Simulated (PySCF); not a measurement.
H3GeO3, charge +1, singlet, at a GFN2-xTB geometry (a state made from the parent by changing its charge).

PySCF was given this input:
```python
from pyscf import gto, scf, dft

mol = gto.M(
    atom='''
O    -1.208788   -0.881438   -0.652461
Ge    0.010538    0.001789    0.004772
O    -0.211902    1.641464    0.164885
O     1.316402   -0.914784    0.419045
H    -2.047576   -0.491794   -0.949517
H     0.393774    2.302482    0.525918
H     2.150893   -0.629880    0.819157
''',
    basis='def2-svp',
    charge=1,
    spin=0,
    verbose=4,
)

mf = dft.RKS(mol)
mf.xc = 'bhandhlyp'
mf = mf.density_fit(auxbasis='def2-universal-jkfit')
mf.kernel()
```

### Question
What is the computed nuclear repulsion energy (PySCF with DF-BHANDHLYP/def2-SVP)?

### Answer
324.1535 Eh

### Question
Estimate the Mulliken (on the basis functions themselves) charges in atom order that DF-BHANDHLYP/def2-SVP returns for this input.

### Answer
O1 -0.35, Ge2 1.27, O3 -0.38, O4 -0.36, H5 0.27, H6 0.27, H7 0.27

### Question
What HOMO energy does DF-BHANDHLYP/def2-SVP give?

### Answer
-17.72 eV

### Question
What HOMO-LUMO gap does DF-BHANDHLYP/def2-SVP give?

### Answer
11.32 eV
